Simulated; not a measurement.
All-electron atom: Pr+ in [Kr] 4d10 4f3 5s2 5p5 6s2 (not the ground configuration).

Calculated with a radial shooting solver on a logarithmic mesh with Libxc functionals: scalar-relativistic Kohn-Sham, PBE, spin-polarised, spherical densities, finite nucleus; open shells are filled with parallel spins first (spin-orbit coupling, left out, can overturn this in heavy ions); Fermi nuclear charge, rms radius 4.8919 fm.

Energy parts (hartree):
part                       energy
total                  -9235.9860
kinetic                 9808.4495
electron-nucleus      -22385.6869
Hartree                 3556.7346
exchange-correlation    -215.4832

Orbitals (lengths in bohr, moments of r in powers of bohr; r(90%) holds 90 % of the orbital's charge):
| orbital | occ. | eigenvalue (hartree) | r(90%) |
|---|---|---|---|
| 1s up | 1 | -1536.966 | 0.0435 |
| 1s down | 1 | -1536.964 | 0.0435 |
| 2s up | 1 | -247.5864 | 0.159 |
| 2s down | 1 | -247.5851 | 0.159 |
| 2p up | 3 | -221.5873 | 0.147 |
| 2p down | 3 | -221.5854 | 0.147 |
| 3s up | 1 | -53.71921 | 0.400 |
| 3s down | 1 | -53.68995 | 0.399 |
| 3p up | 3 | -45.48291 | 0.405 |
| 3p down | 3 | -45.45351 | 0.405 |
| 3d up | 5 | -33.91498 | 0.387 |
| 3d down | 5 | -33.89179 | 0.386 |
| 4s up | 1 | -11.01479 | 0.895 |
| 4s down | 1 | -10.93241 | 0.894 |
| 4p up | 3 | -8.32556 | 0.960 |
| 4p down | 3 | -8.24211 | 0.959 |
| 4d up | 5 | -4.47948 | 1.10 |
| 4d down | 5 | -4.39352 | 1.09 |
| 5s up | 1 | -1.83907 | 2.13 |
| 5s down | 1 | -1.75366 | 2.15 |
| 5p up | 3 | -1.17331 | 2.49 |
| 5p down | 2 | -1.09958 | 2.54 |
| 4f up | 3 | -0.45464 | 1.90 |
| 5d up | 0 | -0.37584 | 3.95 |
| 4f down | 0 | -0.36880 | 1.99 |
| 6s up | 1 | -0.35410 | 5.43 |
| 6s down | 1 | -0.34264 | 5.55 |
| 5d down | 0 | -0.33764 | 4.21 |
| 6p up | 0 | -0.22876 | 6.72 |
| 6p down | 0 | -0.22253 | 6.87 |

The highest occupied level is 6s down at -9.324 eV. The configuration is held as typed, so some empty levels lie below it. Spin moment in Bohr magnetons: 4. The spin density at the nucleus is 0.794 e/bohr^3 (1s -0.348, 2s -0.065, 3s -3.868, 4s -0.371, 5s 3.678, 6s 1.768).

Time and hardware: the run behind this took 0.35 s (wall time) on one thread (processor not recorded).
